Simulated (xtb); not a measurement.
xtb input (GFN2-xTB):

```bash
xtb mol.xyz --gfn 2 --sp --chrg 0 --uhf 1
```
mol.xyz:
```
12

C     -0.98503697    -1.11307039    -0.39451663
C      0.21012294    -0.30689869    -0.04069099
C      1.54513429    -0.95689555    -0.00108291
C      0.07677189     1.08365598     0.25939625
O     -0.99025190     1.69933879     0.24979525
H     -1.10826021    -1.94818311     0.30391195
H     -1.88390697    -0.50064779    -0.38109857
H     -0.86911854    -1.56011752    -1.38805148
H      1.79495792    -1.39671323    -0.97327723
H      2.33358310    -0.25461153     0.27143080
H      1.55601556    -1.78445539     0.71727601
H      1.01679149     1.60927009     0.51281225
```

Output:

```
-----------------------------------------------------------
     |                   =====================                   |
     |                           x T B                           |
     |                   =====================                   |
     |                         S. Grimme                         |
     |          Mulliken Center for Theoretical Chemistry        |
     |                    University of Bonn                     |
      -----------------------------------------------------------

   xtb is free software: you can redistribute it and/or modify it under
   the terms of the GNU Lesser General Public License as published by
   the Free Software Foundation, either version 3 of the License, or
   (at your option) any later version.

   xtb is distributed in the hope that it will be useful,
   but WITHOUT ANY WARRANTY; without even the implied warranty of
   MERCHANTABILITY or FITNESS FOR A PARTICULAR PURPOSE.  See the
   GNU Lesser General Public License for more details.

   Cite this work as:
   * C. Bannwarth, E. Caldeweyher, S. Ehlert, A. Hansen, P. Pracht,
     J. Seibert, S. Spicher, S. Grimme, WIREs Comput. Mol. Sci., 2020, 11,
     e01493. DOI: 10.1002/wcms.1493

   for GFN2-xTB:
   * C. Bannwarth, S. Ehlert and S. Grimme., J. Chem. Theory Comput., 2019,
     15, 1652-1671. DOI: 10.1021/acs.jctc.8b01176
   for GFN1-xTB:
   * S. Grimme, C. Bannwarth, P. Shushkov, J. Chem. Theory Comput., 2017,
     13, 1989-2009. DOI: 10.1021/acs.jctc.7b00118
   for GFN0-xTB:
   * P. Pracht, E. Caldeweyher, S. Ehlert, S. Grimme, ChemRxiv, 2019, preprint.
     DOI: 10.26434/chemrxiv.8326202.v1
   for GFN-FF:
   * S. Spicher and S. Grimme, Angew. Chem. Int. Ed., 2020, 59, 15665-15673.
     DOI: 10.1002/anie.202004239

   for ALPB and GBSA implicit solvation:
   * S. Ehlert, M. Stahn, S. Spicher, S. Grimme, J. Chem. Theory Comput.,
     2021, 17, 4250-4261. DOI: 10.1021/acs.jctc.1c00471

   for ddCOSMO and CPCM-X implicit solvation:
   * M. Stahn, S. Ehlert, S. Grimme, J. Phys. Chem. A,
     2023, XX, XXXX-XXXX. DOI: 10.1021/acs.jpca.3c04382

   for DFT-D4:
   * E. Caldeweyher, C. Bannwarth and S. Grimme, J. Chem. Phys., 2017,
     147, 034112. DOI: 10.1063/1.4993215
   * E. Caldeweyher, S. Ehlert, A. Hansen, H. Neugebauer, S. Spicher,
     C. Bannwarth and S. Grimme, J. Chem. Phys., 2019, 150, 154122.
     DOI: 10.1063/1.5090222
   * E. Caldeweyher, J.-M. Mewes, S. Ehlert and S. Grimme, Phys. Chem. Chem. Phys.
     2020, 22, 8499-8512. DOI: 10.1039/D0CP00502A

   for sTDA-xTB:
   * S. Grimme and C. Bannwarth, J. Chem. Phys., 2016, 145, 054103.
     DOI: 10.1063/1.4959605

   in the mass-spec context:
   * V. Asgeirsson, C. Bauer and S. Grimme, Chem. Sci., 2017, 8, 4879.
[...]
         :: -> anisotropic ES          0.001943312282 Eh    ::
         :: -> anisotropic XC          0.006662309582 Eh    ::
         :: -> dispersion             -0.005791292195 Eh    ::
         :: repulsion energy           0.206575724083 Eh    ::
         :: add. restraining           0.000000000000 Eh    ::
         :: total charge               0.000000000000 e     ::
         :::::::::::::::::::::::::::::::::::::::::::::::::::::

           -------------------------------------------------
          |                Property Printout                |
           -------------------------------------------------

    * Orbital Energies and Occupations

         #    Occupation            Energy/Eh            Energy/eV
      -------------------------------------------------------------
         1        2.0000           -0.6864288             -18.6787
       ...           ...                  ...                  ...
         3        2.0000           -0.6163380             -16.7714
         4        2.0000           -0.6069949             -16.5172
         5        2.0000           -0.5621954             -15.2981
         6        2.0000           -0.5368135             -14.6074
         7        2.0000           -0.5272945             -14.3484
         8        2.0000           -0.5219449             -14.2028
         9        2.0000           -0.4962255             -13.5030
        10        2.0000           -0.4857726             -13.2185
        11        2.0000           -0.4856141             -13.2142
        12        2.0000           -0.4768854             -12.9767
        13        2.0000           -0.4633381             -12.6081
        14        2.0000           -0.3885169             -10.5721
        15        1.0000           -0.3551105              -9.6630 (HOMO)
        16                         -0.2003764              -5.4525 (LUMO)
        17                          0.0740542               2.0151
        18                          0.1215468               3.3075
        19                          0.1356200               3.6904
        20                          0.1635809               4.4513
        21                          0.1679350               4.5697
        22                          0.1795915               4.8869
        23                          0.1953383               5.3154
        24                          0.2248338               6.1180
        25                          0.2678579               7.2888
        26                          0.4019077              10.9365
        27                          0.5683236              15.4649
      -------------------------------------------------------------
                  HL-Gap            0.1547341 Eh            4.2105 eV
             Fermi-level           -0.3247786 Eh           -8.8377 eV

     #   Z          covCN         q      C6AA      α(0)
     1   6 C        3.754    -0.109    22.642     6.785
     2   6 C        2.936     0.012    27.745     8.639
     3   6 C        3.754    -0.114    22.732     6.799
     4   6 C        2.762     0.177    24.185     8.054
     5   8 O        0.857    -0.380    21.277     6.184
     6   1 H        0.924     0.068     2.107     2.270
     7   1 H        0.925     0.080     1.975     2.198
     8   1 H        0.924     0.068     2.107     2.270
     9   1 H        0.924     0.069     2.093     2.263
    10   1 H        0.924     0.053     2.277     2.360
    11   1 H        0.924     0.069     2.093     2.263
    12   1 H        0.922     0.004     2.986     2.703

 Mol. C6AA /au·bohr⁶  :       1202.368315
 Mol. C8AA /au·bohr⁸  :      26447.688797
 Mol. α(0) /au        :         52.785206

Wiberg/Mayer (AO) data.
largest (>0.10) Wiberg bond orders for each atom

 ---------------------------------------------------------------------------
     #   Z sym  total        # sym  WBO       # sym  WBO       # sym  WBO
 ---------------------------------------------------------------------------
     1   6 C    3.993 --     2 C    1.081     7 H    0.978     8 H    0.944
                             6 H    0.944
     2   6 C    3.702 --     4 C    1.268     1 C    1.081     3 C    1.077
                             5 O    0.174
     3   6 C    3.995 --     2 C    1.077    10 H    0.981    11 H    0.948
                             9 H    0.948
     4   6 C    3.953 --     5 O    1.700     2 C    1.268    12 H    0.934
     5   8 O    1.977 --     4 C    1.700     2 C    0.174
     6   1 H    0.994 --     1 C    0.944
     7   1 H    0.994 --     1 C    0.978
     8   1 H    0.994 --     1 C    0.944
     9   1 H    0.994 --     3 C    0.948
    10   1 H    0.997 --     3 C    0.981
    11   1 H    0.994 --     3 C    0.948
    12   1 H    1.000 --     4 C    0.934
 ---------------------------------------------------------------------------

Topologies differ in total number of bonds
Writing topology from bond orders to xtbtopo.mol

molecular dipole:
                 x           y           z       tot (Debye)
 q only:        0.754      -1.385      -0.211
   full:        0.980      -1.520      -0.210       4.628
molecular quadrupole (traceless):
                xx          xy          yy          xz          yz          zz
 q only:        1.435       3.348      -2.159       0.881      -0.168       0.724
  q+dip:        0.984       4.683      -1.862       1.114       0.073       0.878
   full:        0.633       4.606      -2.536       0.883      -0.357       1.903

           -------------------------------------------------
          | TOTAL ENERGY              -16.126491861935 Eh   |
          | GRADIENT NORM               0.012806578817 Eh/α |
          | HOMO-LUMO GAP               4.210528271618 eV   |
           -------------------------------------------------
Note: The following floating-point exceptions are signalling: IEEE_UNDERFLOW_FLAG IEEE_DENORMAL
normal termination of xtb

------------------------------------------------------------------------
------------------------------------------------------------------------
 total:
 SCF:
```
